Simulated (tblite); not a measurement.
Parent: `[OH:1][SiH:2]([OH:3])[C@@H:4]1[CH2:5][SiH2:6]1` with H–O1–Si2–O3 29°, O1–Si2–O3–H 170°, O1–Si2–C4–C5 169°, C2H8O2Si2.

Computed geometry: GFN2-xTB, gas phase. One conformer each, not checked by frequencies here.

| coordinate of the parent | value |
| --- | --- |
| O1–Si2 | 1.623 Å |
| Si2–O3 | 1.639 Å |
| Si2–C4 | 1.876 Å |
| C4–C5 | 1.543 Å |
| C5–Si6 | 1.878 Å |
| C4–Si6 | 1.885 Å |
| O1–Si2–O3 | 105.5° |
| O1–Si2–C4 | 107.3° |
| O3–Si2–C4 | 113.2° |
| Si2–C4–C5 | 118.2° |
| Si2–C4–Si6 | 124.4° |
| C5–C4–Si6 | 65.6° |
| C4–C5–Si6 | 66.0° |
| C4–Si6–C5 | 48.4° |

Task: How does the shared frame change in `[CH3:1][Si@@H:2]1[CH2:3][C@H:4]1[SiH:5]([OH:6])[OH:7]` with C3–C4–Si5–O6 -73°, C4–Si5–O6–H 52°, C4–Si5–O7–H 151°, C3H10O2Si2? Atoms pair as O1 = O7, Si2 = Si5, O3 = O6, C4 = C4, C5 = C3, Si6 = Si2 (parent first).

Result: 
```
    parent    relative  value in the relative  change
    O1–Si2      O7–Si5                1.623 Å   0.000
    Si2–O3      Si5–O6                1.639 Å   0.000
    Si2–C4      Si5–C4                1.874 Å  -0.002
     C4–C5       C4–C3                1.550 Å  +0.007
    C5–Si6      C3–Si2                1.880 Å  +0.002
    C4–Si6      C4–Si2                1.885 Å   0.000
 O1–Si2–O3   O7–Si5–O6                 105.5°     0.0
 O1–Si2–C4   O7–Si5–C4                 107.6°    +0.3
 O3–Si2–C4   O6–Si5–C4                 113.2°     0.0
 Si2–C4–C5   Si5–C4–C3                 117.5°    -0.7
Si2–C4–Si6  Si5–C4–Si2                 124.3°    -0.1
 C5–C4–Si6   C3–C4–Si2                  65.5°    -0.1
 C4–C5–Si6   C4–C3–Si2                  65.9°    -0.1
 C4–Si6–C5   C4–Si2–C3                  48.6°    +0.2
```

Of the parent's bonds, C4–C5 changes most (+0.007 Å). Bonds of the relative outside the shared frame: C1–Si2 1.892 Å. Point group C1 → C1.

Task: How does the shared frame change in `[O:1]=[CH:2][Si@@H:3]1[CH2:4][C@@H:5]1[SiH:6]([OH:7])[OH:8]` with O1–C2–Si3–C4 36°, C4–C5–Si6–O7 -163°, C5–Si6–O7–H 170°, C5–Si6–O8–H -38°, C3H8O3Si2? Atoms pair as O1 = O7, Si2 = Si6, O3 = O8, C4 = C5, C5 = C4, Si6 = Si3 (parent first).

Result: 
```tsv
parent	relative	value in the relative	change
O1–Si2	O7–Si6	1.632 Å	+0.009
Si2–O3	Si6–O8	1.613 Å	-0.026
Si2–C4	Si6–C5	1.890 Å	+0.014
C4–C5	C5–C4	1.526 Å	-0.017
C5–Si6	C4–Si3	1.890 Å	+0.012
C4–Si6	C5–Si3	1.897 Å	+0.012
O1–Si2–O3	O7–Si6–O8	114.5°	+9.0
O1–Si2–C4	O7–Si6–C5	102.4°	-4.9
O3–Si2–C4	O8–Si6–C5	112.3°	-0.9
Si2–C4–C5	Si6–C5–C4	118.0°	-0.2
Si2–C4–Si6	Si6–C5–Si3	123.3°	-1.1
C5–C4–Si6	C4–C5–Si3	66.0°	+0.4
C4–C5–Si6	C5–C4–Si3	66.5°	+0.5
C4–Si6–C5	C5–Si3–C4	47.5°	-0.9
```

Of the parent's bonds, Si2–O3 changes most (-0.026 Å). Bonds of the relative outside the shared frame: O1=C2 1.216, C2–Si3 1.885 Å. Point group C1 → C1.

Task: How does the shared frame change in `[CH2:1]=[C:2]([CH3:3])[Si@@H:4]1[CH2:5][C@@H:6]1[SiH:7]([OH:8])[OH:9]` with C1–C2–Si4–C5 -174°, C5–C6–Si7–O8 -174°, C6–Si7–O8–H -54°, C6–Si7–O9–H -137°, C5H12O2Si2? Atoms pair as O1 = O8, Si2 = Si7, O3 = O9, C4 = C6, C5 = C5, Si6 = Si4 (parent first).

Result: 
| parent | relative | value in the relative | change |
| --- | --- | --- | --- |
| O1–Si2 | O8–Si7 | 1.639 Å | +0.016 |
| Si2–O3 | Si7–O9 | 1.626 Å | -0.013 |
| Si2–C4 | Si7–C6 | 1.876 Å | 0.000 |
| C4–C5 | C6–C5 | 1.544 Å | +0.001 |
| C5–Si6 | C5–Si4 | 1.878 Å | 0.000 |
| C4–Si6 | C6–Si4 | 1.902 Å | +0.017 |
| O1–Si2–O3 | O8–Si7–O9 | 104.2° | -1.3 |
| O1–Si2–C4 | O8–Si7–C6 | 111.9° | +4.6 |
| O3–Si2–C4 | O9–Si7–C6 | 110.9° | -2.3 |
| Si2–C4–C5 | Si7–C6–C5 | 119.9° | +1.7 |
| Si2–C4–Si6 | Si7–C6–Si4 | 128.4° | +4.0 |
| C5–C4–Si6 | C5–C6–Si4 | 65.1° | -0.5 |
| C4–C5–Si6 | C6–C5–Si4 | 66.7° | +0.7 |
| C4–Si6–C5 | C6–Si4–C5 | 48.2° | -0.2 |

Of the parent's bonds, O1–Si2 and C4–Si6 change most and about equally (+0.016 to +0.017 Å). Bonds of the relative outside the shared frame: C1=C2 1.327, C2–C3 1.497, C2–Si4 1.875 Å. Point group C1 → C1.

Task: How does the shared frame change in `[NH2:1][C:2](=[O:3])[Si@@H:4]1[CH2:5][C@H:6]1[SiH:7]([OH:8])[OH:9]` with H–N1–C2–O3 -1° and -179°, N1–C2–Si4–C5 31°, C5–C6–Si7–O8 167°, C6–Si7–O8–H 156°, C6–Si7–O9–H 57°, C3H9NO3Si2? Atoms pair as O1 = O8, Si2 = Si7, O3 = O9, C4 = C6, C5 = C5, Si6 = Si4 (parent first).

Result: 
```
    parent    relative  value in the relative  change
    O1–Si2      O8–Si7                1.619 Å  -0.004
    Si2–O3      Si7–O9                1.636 Å  -0.003
    Si2–C4      Si7–C6                1.877 Å  +0.001
     C4–C5       C6–C5                1.539 Å  -0.004
    C5–Si6      C5–Si4                1.888 Å  +0.010
    C4–Si6      C6–Si4                1.891 Å  +0.006
 O1–Si2–O3   O8–Si7–O9                 105.9°    +0.4
 O1–Si2–C4   O8–Si7–C6                 106.2°    -1.1
 O3–Si2–C4   O9–Si7–C6                 113.4°    +0.2
 Si2–C4–C5   Si7–C6–C5                 117.7°    -0.5
Si2–C4–Si6  Si7–C6–Si4                 122.0°    -2.4
 C5–C4–Si6   C5–C6–Si4                  65.9°    +0.3
 C4–C5–Si6   C6–C5–Si4                  66.1°    +0.1
 C4–Si6–C5   C6–Si4–C5                  48.1°    -0.3
```

Of the parent's bonds, C5–Si6 changes most (+0.010 Å). Bonds of the relative outside the shared frame: N1–C2 1.351, C2=O3 1.216, C2–Si4 1.902 Å. Point group C1 → C1.

Timing: 5 timed runs behind this (GFN2-xTB geometry optimisation; inputs of 14 to 21 atoms) took 0.32 to 4.4 s of wall time each (median 2.6 s), on one thread of Arm Neoverse N1 or Arm Neoverse V2. The hosts were shared with other jobs.
